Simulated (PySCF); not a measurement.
A species of formula C6H9FOSi has this rotational fingerprint, computed with PBE0/pcSseg-1 in PySCF (dipole) on a GFN2-xTB geometry, gas phase:

```
Rotational constants : A = 2548, B = 630.4, C = 557.7 MHz
Dipole components    : |μa| = 4.16 D, |μb| = 0.83 D, |μc| = 0.10 D
Inertial defect      : -93.73 u·Å²
κ                    : -0.93
```

Question: Which candidate fits, each taken in the one conformer that was computed?
A. `[CH3:1][C:2]#[C:3][Si@@H:4]1[O:5][CH2:6][CH2:7][C@@H:8]1[F:9]` with C3–Si4–O5–C6 -107°, Si4–O5–C6–C7 -29°, O5–C6–C7–C8 39°, C6–C7–C8–F9 87°
B. `[CH2:1]=[CH:2][Si@@H:3]([C:4]#[C:5][CH2:6][F:7])[O:8][CH3:9]` with C1–C2–Si3–C4 64°, C2–Si3–O8–C9 -175°
C. `[CH:1]#[C:2][C@@H:3]1[CH2:4][O:5][CH2:6][C@H:7]([F:8])[SiH2:9]1` with C2–C3–C4–O5 180°, C3–C4–O5–C6 74°, C4–O5–C6–C7 -74°, O5–C6–C7–F8 178°
D. `[CH3:1][C:2]#[C:3][Si@@:4]1([F:5])[CH2:6][CH2:7][CH2:8][O:9]1` with C3–Si4–C6–C7 135°, Si4–C6–C7–C8 -31°, C6–C7–C8–O9 39°, C7–C8–O9–Si4 -28°
E. `[O:1]=[CH:2]/[CH:3]=[C:4](\[F:5])[SiH2:6][CH:7]1[CH2:8][CH2:9]1` with O1–C2–C3–C4 179°, C3–C4–Si6–C7 92°, C4–Si6–C7–C8 -85°
F. `[CH2:1]=[CH:2][CH2:3][SiH2:4]/[C:5]([F:6])=[CH:7]/[CH:8]=[O:9]` with C1–C2–C3–Si4 -102°, C2–C3–Si4–C5 63°, C3–Si4–C5–F6 79°, C5–C7–C8–O9 180°

Answer: E. It is O=C/C=C(\F)[SiH2]C1CC1, a near-prolate asymmetric top, point group C1. The candidates at the same level (rigid rotor, commonest isotopes):

```
                      SMILES  A (MHz)  B (MHz)  C (MHz)  μa (D)  μb (D)  μc (D)  Δ (u·Å²)  point group                        rotor
      O=C/C=C(\F)[SiH2]C1CC1     2548    630.4    557.7    4.16    0.83    0.10    -93.73           C1  near-prolate asymmetric top
     CC#C[Si@@H]1OCC[C@@H]1F     2519    807.5    704.3    0.43    0.33    0.34   -108.97           C1               asymmetric top
         C=C[Si@@H](C#CCF)OC     1689    671.8    500.6    0.26    0.95    0.45    -41.86           C1               asymmetric top
       C=CC[SiH2]/C(F)=C/C=O     1832    800.8    655.6    3.88    1.19    0.19   -136.18           C1               asymmetric top
         CC#C[Si@@]1(F)CCCO1     2521    761.8    705.8    1.07    2.54    1.54   -147.81           C1  near-prolate asymmetric top
C#C[C@@H]1COC[C@H](F)[SiH2]1     2490    948.9    731.3    1.03    0.07    0.17    -44.51           C1               asymmetric top
```

`CC#C[Si@@]1(F)CCCO1` has C 27 % too high; `CC#C[Si@@H]1OCC[C@@H]1F` has B 28 % too high; `C=CC[SiH2]/C(F)=C/C=O` has A 28 % too low; `C#C[C@@H]1COC[C@H](F)[SiH2]1` has B 51 % too high; `C=C[Si@@H](C#CCF)OC` has A 34 % too low. No structure here is proved a minimum.

Run times: 6 timed runs behind this (PBE0/pcSseg-1 NMR shielding; inputs of 18 atoms) needed 85 s to 2.1 min of wall time each (median 97 s), on one thread of Arm Neoverse N1 or Intel Xeon at 2.5 GHz. The hosts were shared with other jobs.
